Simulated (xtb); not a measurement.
xtb input (GFN2-xTB):

```bash
xtb mol.xyz --gfn 2 --ohess tight --chrg -1 --uhf 0
```
mol.xyz:
```
8

I      1.89573560    -0.85418712     0.46908881
C     -0.20297561    -0.19394710     0.02544208
C     -1.27317280    -1.08952242     0.13241131
C     -2.39803862    -0.43211369    -0.18894192
Se    -2.12854924     1.49260823    -0.68282806
C     -0.34070724     1.04623026    -0.35463983
H     -3.45369677    -0.79145656    -0.23649210
H      0.45810985     1.83714352    -0.42225292
```

Output:

```
           -------------------------------------------------
          |                Calculation Setup                |
           -------------------------------------------------

           -------------------------------------------------
          |                 G F N 2 - x T B                 |
           -------------------------------------------------

        Reference                      10.1021/acs.jctc.8b01176
      * Hamiltonian:
        H0-scaling (s, p, d)           1.850000    2.230000    2.230000
        zeta-weighting                 0.500000
      * Dispersion:
        s8                             2.700000
        a1                             0.520000
        a2                             5.000000
        s9                             5.000000
      * Repulsion:
        kExp                           1.500000    1.000000
        rExp                           1.000000
      * Coulomb:
        alpha                          2.000000
        third order                    shell-resolved
        anisotropic                    true
        a3                             3.000000
        a5                             4.000000
        cn-shift                       1.200000
        cn-exp                         4.000000
        max-rad                        5.000000

          ...................................................
          :                      SETUP                      :
          :.................................................:
          :  # basis functions                  38          :
          :  # atomic orbitals                  36          :
          :  # shells                           16          :
          :  # electrons                        32          :
          :  max. iterations                   250          :
          :  Hamiltonian                  GFN2-xTB          :
          :  restarted?                      false          :
          :  GBSA solvation                  false          :
          :  PC potential                    false          :
          :  electronic temp.          300.0000000     K    :
          :  accuracy                    1.0000000          :
          :  -> integral cutoff          0.2500000E+02      :
          :  -> integral neglect         0.1000000E-07      :
          :  -> SCF convergence          0.1000000E-05 Eh   :
          :  -> wf. convergence          0.1000000E-03 e    :
          :  Broyden damping             0.4000000          :
          :  net charge                         -1          :
          :  unpaired electrons                  0          :
          ...................................................

 iter      E             dE          RMSdq      gap      omega  full diag
   1    -16.8163076 -0.168163E+02  0.993E+00    2.95       0.0  T
   2    -16.8562371 -0.399294E-01  0.500E+00    1.87       1.0  T
   3    -16.8413116  0.149254E-01  0.232E+00    2.35       1.0  T
   4    -16.8506853 -0.937367E-02  0.186E+00    1.70       1.0  T
   5    -16.8671320 -0.164467E-01  0.957E-01    1.93       1.0  T
   6    -16.8691946 -0.206265E-02  0.462E-01    1.96       1.0  T
[...]

 * 5 selected distances

     #   Z          #   Z                                           value/Å
     3   6 C        4   6 C                                       1.2040534
     2   6 C        6   6 C                                       1.3355369
     5  34 Se       6   6 C                                       1.8528081 (max)
Molecule has the following symmetry elements: (sigma)
It seems to be the Cs point group
     4   6 C        7   1 H                                       1.0483658 (min)
     6   6 C        8   1 H                                       1.0830993

 * 3 distinct bonds (by element types)

   Z      Z             #   av. dist./Å        max./Å        min./Å
   1 H    6 C           2     1.0657325     1.0830993     1.0483658
   6 C    6 C           2     1.2697951     1.3355369     1.2040534
   6 C   34 Se          1     1.8528081     1.8528081     1.8528081

           -------------------------------------------------
          |               Frequency Printout                |
           -------------------------------------------------
 projected vibrational frequencies (cm⁻¹)
eigval :       -0.00    -0.00    -0.00     0.00     0.00     0.00
eigval :       93.78   143.00   144.41   185.61   210.80   363.31
eigval :      398.63   555.39   582.41   676.84   695.46   781.81
eigval :      994.82  1246.74  1559.12  2218.28  3010.84  3394.27
 reduced masses (amu)
   1: 44.63   2: 74.50   3: 93.04   4:107.20   5: 85.67   6: 68.08   7: 26.46   8: 41.46
   9: 21.03  10: 81.12  11: 10.87  12: 20.23  13: 10.34  14: 10.62  15:  4.14  16:  8.08
  17: 16.14  18:  3.29  19: 10.28  20:  3.31  21: 11.85  22: 11.15  23:  1.83  24:  2.45
 IR intensities (km·mol⁻¹)
   1:  1.95   2:  1.63   3:  3.32   4:  0.15   5:  2.91   6:  5.43   7:  1.09   8:  1.88
   9:  6.40  10:  1.98  11:  0.50  12:  2.69  13:  8.25  14:  9.63  15: 10.40  16: 54.76
  17: 10.81  18:  2.35  19: 62.88  20: 27.72  21:109.99  22: 71.13  23: 57.41  24:  2.30
 Raman intensities (Ä⁴*amu⁻¹)
   1:  0.00   2:  0.00   3:  0.00   4:  0.00   5:  0.00   6:  0.00   7:  0.00   8:  0.00
   9:  0.00  10:  0.00  11:  0.00  12:  0.00  13:  0.00  14:  0.00  15:  0.00  16:  0.00
  17:  0.00  18:  0.00  19:  0.00  20:  0.00  21:  0.00  22:  0.00  23:  0.00  24:  0.00
 output can be read by thermo (or use thermo option).
 writing <g98.out> molden fake output.
 recommended (thermochemical) frequency scaling factor: 1.0
           -------------------------------------------------
          |             Thermodynamic Functions             |
           -------------------------------------------------

cs  symmetry found (for desy threshold:  0.10E+00) used in thermo

          ...................................................
          :                      SETUP                      :
          :.................................................:
          :  # frequencies                          18      :
          :  # imaginary freq.                       0      :
          :  linear?                             false      :
          :  only rotor calc.                    false      :
          :  symmetry                               cs      :
          :  rotational number                       1      :
          :  scaling factor                  1.0000000      :
          :  rotor cutoff                   50.0000000 cm⁻¹ :
          :  imag. cutoff                  -20.0000000 cm⁻¹ :
          :.................................................:

    mode    ω/cm⁻¹     T·S(HO)/kcal·mol⁻¹    T·S(FR)/kcal·mol⁻¹   T·S(vib)
   ------------------------------------------------------------------------
       1     93.78    -1.06729 ( 92.52%)    -0.87019 (  7.48%)    -1.05255
       2    143.00    -0.82389 ( 98.53%)    -0.74521 (  1.47%)    -0.82273
       3    144.41    -0.81831 ( 98.58%)    -0.74231 (  1.42%)    -0.81723
       4    185.61    -0.67718 ( 99.48%)    -0.66797 (  0.52%)    -0.67713
       5    210.80    -0.60725 ( 99.68%)    -0.63026 (  0.32%)    -0.60732
   ------------------------------------------------------------------------

   temp. (K)  partition function   enthalpy   heat capacity  entropy
                                   cal/mol     cal/K/mol   cal/K/mol   J/K/mol
 298.15  VIB   52.5                 2869.518     17.588     17.437
         ROT  0.127E+07              888.752      2.981     30.913
         INT  0.667E+08             3758.270     20.569     48.351
         TR   0.396E+28             1481.254      4.968     42.500
Note: The following floating-point exceptions are signalling: IEEE_UNDERFLOW_FLAG IEEE_DENORMAL
normal termination of xtb
         TOT                        5239.5241    25.5371    90.8507   380.1193

       T/K    H(0)-H(T)+PV         H(T)/Eh          T*S/Eh         G(T)/Eh
   ------------------------------------------------------------------------
    298.15    0.834971E-02    0.476607E-01    0.431661E-01    0.449456E-02
   ------------------------------------------------------------------------

         :::::::::::::::::::::::::::::::::::::::::::::::::::::
         ::                  THERMODYNAMIC                  ::
         :::::::::::::::::::::::::::::::::::::::::::::::::::::
         :: total free energy         -16.733210163033 Eh   ::
         ::.................................................::
         :: total energy              -16.737704726699 Eh   ::
         :: zero point energy           0.039310943843 Eh   ::
         :: G(RRHO) w/o ZPVE           -0.034816380177 Eh   ::
         :: G(RRHO) contrib.            0.004494563666 Eh   ::
         :::::::::::::::::::::::::::::::::::::::::::::::::::::

optimized geometry written to: xtbopt.xyz

           -------------------------------------------------
          | TOTAL ENERGY              -16.737704726699 Eh   |
          | TOTAL ENTHALPY            -16.690044069794 Eh   |
          | TOTAL FREE ENERGY         -16.733210163033 Eh   |
          | GRADIENT NORM               0.000547182934 Eh/α |
          | HOMO-LUMO GAP               2.486571993965 eV   |
           -------------------------------------------------

------------------------------------------------------------------------
------------------------------------------------------------------------
 total:
 SCF:
 ANC optimizer:
 analytical hessian:
```

It need not be the lowest isomer of its formula. Whether it binds its extra electron was not tested at this geometry.
